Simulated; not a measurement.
# Ce(HCOO)3 in a box, plane waves

DFT PBE+U, spin-orbit coupling, plane waves, PAW, molecule in a box. The geometry was relaxed with Gaussian bases (PBE0; Ce lcecp-1-SVP with ECP47, O def2-SVP, C def2-SVP, H def2-SVP).

```yaml
crystal:
  lattice:
    - [14.87, 0.0, 0.0]
    - [0.0, 15.78, 0.0]
    - [0.0, 0.0, 11.19]
  atoms:
    - { symbol: Ce, position: [0.43416745, 0.49987262, 0.49984272], spin: 1.0, spin_axis: [0.0, 0.0, 1.0] }
    - { symbol: O, position: [0.58131944, 0.5079493, 0.59754155] }
    - { symbol: O, position: [0.58131944, 0.49179594, 0.40214477] }
    - { symbol: C, position: [0.6225427, 0.49987262, 0.49984272] }
    - { symbol: H, position: [0.69725555, 0.49987199, 0.49984272] }
    - { symbol: O, position: [0.3531688, 0.61592269, 0.59754155] }
    - { symbol: O, position: [0.36801412, 0.62399937, 0.40214477] }
    - { symbol: C, position: [0.33997983, 0.65360266, 0.49984272] }
    - { symbol: H, position: [0.3026234, 0.71457478, 0.49984272] }
    - { symbol: O, position: [0.36801345, 0.37574651, 0.59754155] }
    - { symbol: O, position: [0.35316812, 0.38382319, 0.40214477] }
    - { symbol: C, position: [0.33997915, 0.34614322, 0.49984272] }
    - { symbol: H, position: [0.30262273, 0.2851711, 0.49984272] }
basis:
  ecutwfc: 420
  ecutrho_ratio: 4
kpoints:
  mp_grid: { grid: [1, 1, 1] }
hamiltonian:
  xc: pbe
  hubbard: { sites: [{ species: Ce, l: f, u_eff: 5.0 }] }
scf:
  occupations: { method: gaussian, width: 0.01 }
output:
  forces: true
  eigenvalues: true
  populations: true
  hubbard: { sites: [{ species: Ce, l: f }] }
magnetization:
  noncollinear: true
  spin_orbit: true
```

Command:
```sh
dft run input.yaml --threads 4 --pin off --max-ram 8192MiB --backend cpu --events-out ev --progress --plain --runs-dir out
```
It took 7.1 min on 4 threads of Arm Neoverse V1 (shared host), peak memory 5.2 GiB.

(1) How does the SCF go?

(2) Which levels lie next to the highest filled one (eV, counted from it)?

(3) How is the f shell of Ce1 filled?

(4) What forces are left at this geometry, relaxed with Gaussian bases (eV/Å)?

The open shells may stand above their lowest state.

The forces come from the other functional as well as from the basis.

An lcecp potential fixes the number of 4f electrons, so in runs with it no electron can move into or out of that shell.

Results:

(1) 
```
SCF iter   1: F=—  HF=-10794.565616 eV  |F-HF|=—  |Δ(HF+E_count)|=         —  Δρ=3.71e-2
preconditioner: auto → none  [metal: Δε(μ)=0.001 eV  Ē_g=10.146 eV  σ=0.010 eV  W_gap=0.06  n_scr=156 (ndim 8)  ℏωp=4.4 eV  f_vac=
SCF iter   2: F=—  HF=-10788.019528 eV  |F-HF|=—  |Δ(HF+E_count)|=    6.55e0  Δρ=1.73e-2
preconditioner: auto → Resta (q_TF=auto, 1.465 Å⁻¹)  ε∞=1.4  [insulator: Δε(μ)=0.057 eV  Ē_g=7.893 eV  σ=0.010 eV  W_gap=1.00  n_s
spin=Noncollinear: Resta preconditioning applied to the charge; magnetization (m_x, m_y, m_z) channels mix plain (no charge-respon
...
SCF iter  39: F=-10787.859486 eV  HF=-10787.859486 eV  |F-HF|=1.46e-7  |Δ(HF+E_count)|=   7.58e-7  Δρ=2.08e-6
SCF iter  40: F=-10787.859488 eV  HF=-10787.859488 eV  |F-HF|=6.19e-8  |Δ(HF+E_count)|=   1.35e-6  Δρ=1.61e-6
SCF iter  41: F=-10787.859488 eV  HF=-10787.859488 eV  |F-HF|=4.68e-8  |Δ(HF+E_count)|=   7.07e-7  Δρ=1.88e-6
SCF iter  42: F=-10787.859489 eV  HF=-10787.859489 eV  |F-HF|=9.75e-9  |Δ(HF+E_count)|=   6.39e-7  Δρ=5.90e-7
SCF iter  43: F=-10787.859489 eV  HF=-10787.859489 eV  |F-HF|=1.44e-9  |Δ(HF+E_count)|=   2.15e-7  Δρ=3.18e-7
```

(2) Filled: -0.69, -0.66, -0.66, -0.58, -0.57, -0.52, -0.51, -0.49, -0.24, 0.00. Empty: 4.99, 4.99, 5.01, 5.03, 5.06, 5.08, 5.10, 5.11.

(3) Natural occupations, full = 1; spinor: 0.00, 0.00, 0.00, 0.00, 0.00, 0.01, 0.01, 0.01, 0.01, 0.02, 0.02, 0.02, 0.02, 1.00; in all 1.13 e. Spin moment (0.00, 0.00, 0.32) μB, orbital moment (0.00, 0.00, -0.32) μB.

(4) 
```
Ce   0.00  0.00  0.00
O   -0.32  0.11  0.90
O   -0.32 -0.11 -0.90
C    0.61  0.00  0.00
H   -0.03  0.00  0.00
O    0.06 -0.34  0.90
O    0.26 -0.22 -0.90
C   -0.30  0.52  0.00
H    0.02 -0.03  0.00
O    0.26  0.22  0.90
O    0.06  0.34 -0.90
C   -0.30 -0.52  0.00
H    0.02  0.03  0.00
```
